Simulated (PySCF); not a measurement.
Work out the structure from these simulated measurements.

Formula: C7H4ClN.

| Property | Result |
| --- | --- |
| UV, strongest line | among the 10 lowest singlet transitions: S3 at 6.07 eV (204 nm, f = 0.618) [TDDFT B3LYP/def2-SVPD] |
| 1H NMR | chemical shifts (computed TMS as zero) by class: 7.70 (1 H), 7.60 (1 H), 7.57 (1 H), 7.49 (1 H) ppm [GIAO PBE0/pcSseg-1] |
| 13C NMR | chemical shifts (computed TMS as zero) by class: 146.5 (1 C), 139.6 (1 C), 138.6 (1 C), 136.8 (1 C), 135.1 (1 C), 123.3 (1 C), 119.4 (1 C) ppm [GIAO PBE0/pcSseg-1] |
| Triplet | lowest triplet excitation (Tamm–Dancoff): 3.67 eV [TDA B3LYP/def2-SVPD] |
| NMR, other nuclei | isotropic shieldings of nuclei other than C and H, by class: -57 (1 N), 696 (1 Cl) ppm [GIAO PBE0/pcSseg-1] |
| Dipole | 4.03 D [B3LYP/def2-SVPD] |
| UV, first state | lowest singlet excitation: 4.76 eV (260 nm, f = 0.022) [TDDFT B3LYP/def2-SVPD] |
| Valence photoelectron | vertical ionisation energy: 9.54 eV [ΔSCF B3LYP/def2-SVPD] |
| Rotational structure | rotational constants A, B, C: 2.776, 0.887, 0.672 GHz [PBE0-D3(BJ)/def2-SVP] |

The electronic properties come from PySCF, for the isolated species, density fitting. Levels stand in brackets. Isolated species at its PBE0-D3(BJ)/def2-SVP geometry, gas phase. Each NMR value is the plain mean over a class of atoms that symmetry, rotation or inversion makes alike.

Task: Give a SMILES that accounts for the data.

Result: Numbering: `[N:1]#[C:2][c:3]1[cH:4][cH:5][cH:6][c:7]([Cl:8])[cH:9]1`. Its formula, C7H4ClN, gives 6 degrees of unsaturation: 1 ring and 5 π bonds in the structure found (Kekulé form). 7 carbons fall into 7 classes; from least to most shielded: aromatic C–Cl carbon [C7] (146.5 ppm), aromatic CH carbon [C9] (139.6 ppm), aromatic CH carbon [C6] (138.6 ppm), aromatic CH carbon [C4] (136.8 ppm), aromatic CH carbon [C5] (135.1 ppm), nitrile carbon [C2] (123.3 ppm), substituted aromatic carbon [C3] (119.4 ppm). Hydrogen classes from least to most shielded: 1 H on an aromatic CH carbon, C9 (7.70 ppm), 1 H on an aromatic CH carbon, C6 (7.60 ppm), 1 H on an aromatic CH carbon, C4 (7.57 ppm), 1 H on an aromatic CH carbon, C5 (7.49 ppm). The other shieldings belong to: -57 ppm, nitrile nitrogen [N1]; 696 ppm, aryl chlorine [Cl8]. The first electron is taken from the HOMO, whose largest Löwdin shares are 0.24 on the aryl chlorine, 0.18 on an aromatic CH carbon, 0.17 on the aromatic C–Cl carbon and 0.11 on an aromatic CH carbon. The optimised geometry has point group Cs and is an asymmetric top. Structure: 3-chlorobenzonitrile (`N#Cc1cccc(Cl)c1`). Computed isomers that give other values at the same levels: `N#Cc1ccc(Cl)cc1` (rotational constant A: 5.645 GHz; this holds for the one conformer computed); `N#Cc1ccccc1Cl` (rotational constant A: 1.976 GHz; this holds for the one conformer computed). The assignments are read from this structure; whether some other isomer fits the data as well wasn't checked.

Wall times with 13 atoms in the input: PBE0/pcSseg-1 NMR shielding, 25 s; PBE0-D3(BJ)/def2-SVP geometry optimisation (3 runs), 25 to 74 s each; TDDFT B3LYP/def2-SVPD, 2.7 min. They ran on one thread of Arm Neoverse V2 (where recorded). This isn't a like-for-like benchmark. Some hosts were shared, so the times are rough.
